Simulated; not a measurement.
`FC(F)C(F)(C(F)F)C(F)F`. Charge 0, multiplicity 1.

Z-matrix (Å, degrees):
```
C
F 1 1.339
C 1 1.538 2 110.0
F 1 1.356 2 107.6 3 118.7
H 1 1.094 2 109.6 3 -123.8
F 3 1.362 1 108.7 2 44.1
C 3 1.538 1 111.1 2 -77.1
C 3 1.533 1 109.1 2 161.0
F 7 1.340 3 109.8 1 159.2
F 7 1.351 3 110.6 1 40.2
H 7 1.095 3 110.9 1 -80.0
F 8 1.358 3 108.3 1 55.6
F 8 1.343 3 110.8 1 173.8
H 8 1.092 3 111.3 1 -64.6
```

List the harmonic frequencies (cm⁻¹, unscaled) at PBE0-D4/def2-TZVP. (Estimate.)

The calculation gave: 46, 74, 85, 159, 173, 209, 263, 273, 318, 343, 371, 452, 554, 576, 595, 715, 765, 859, 1062, 1104, 1123, 1147, 1180, 1193, 1201, 1223, 1262, 1371, 1377, 1388, 1407, 1424, 1432, 3083, 3098, 3128.

Is this a minimum?

Yes, all 36 modes are real.

Give the ideal-gas thermochemistry at 298.15 K and 1 bar (rigid rotor, harmonic oscillator; point group C1, symmetry number 1).

Zero-point energy 209.5 kJ/mol; H(298) − E = 239.1 kJ/mol; entropy 426.0 J/(mol·K), of which translation 173.9, rotation 125.9, vibration 126.1; G(298) − E = 112.1 kJ/mol. Modes under 100 cm⁻¹ are hindered rotations or soft bends, so the harmonic entropy is rough.

Rotational constants (cm⁻¹)?

0.0414, 0.03714, 0.02548.

Wall-clock times of runs on this molecule (14 atoms): PBE0-D4/def2-TZVP relaxation, 24 s; PBE0-D4/def2-TZVP vibrational analysis, 2.4 min. They ran on one NVIDIA H100 GPU, with 4 threads of AMD EPYC 7R13. The hosts and some GPUs were shared, so the times are rough. The program was a development build.
